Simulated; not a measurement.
All-electron atom: the protactinium ion Pa68+ in [Ar] 3d5 (the NIST ground configuration). Method: Dirac Kohn-Sham, PBE, spin-unpolarised, spherical densities, point nucleus; open shells are shared between the two j in proportion to 2j + 1; computed with a radial shooting solver on a logarithmic mesh with Libxc functionals.

Unscreened Slater integrals over Kohn-Sham orbitals (eV). Large and small components are both included.

F0(3d5/2,3d5/2): 184.68
F2(3d5/2,3d5/2): 95.697
F4(3d5/2,3d5/2): 61.963
F0(3d5/2,3d3/2): 187.93
F2(3d5/2,3d3/2): 96.624
G2(3d5/2,3d3/2): 93.625
G4(3d5/2,3d3/2): 60.575
F0(3d5/2,3p3/2): 170.74
F2(3d5/2,3p3/2): 81.245
G1(3d5/2,3p3/2): 83.913
G3(3d5/2,3p3/2): 56.814
F0(3d5/2,3p1/2): 181.62
G3(3d5/2,3p1/2): 64.978
F0(3d3/2,3d3/2): 191.44
F2(3d3/2,3d3/2): 97.861
F0(3d3/2,3p3/2): 173.28
F2(3d3/2,3p3/2): 80.761
G1(3d3/2,3p3/2): 81.328
G3(3d3/2,3p3/2): 55.021
F0(3d3/2,3p1/2): 184.76
G1(3d3/2,3p1/2): 100.39
F0(3p3/2,3p3/2): 162.86
F2(3p3/2,3p3/2): 80.528
F0(3p3/2,3p1/2): 171.57
G2(3p3/2,3p1/2): 79.520
F0(3p1/2,3p1/2): 182.62

Run time: the calculation behind this took 0.06 s of wall time on one thread (processor not recorded).
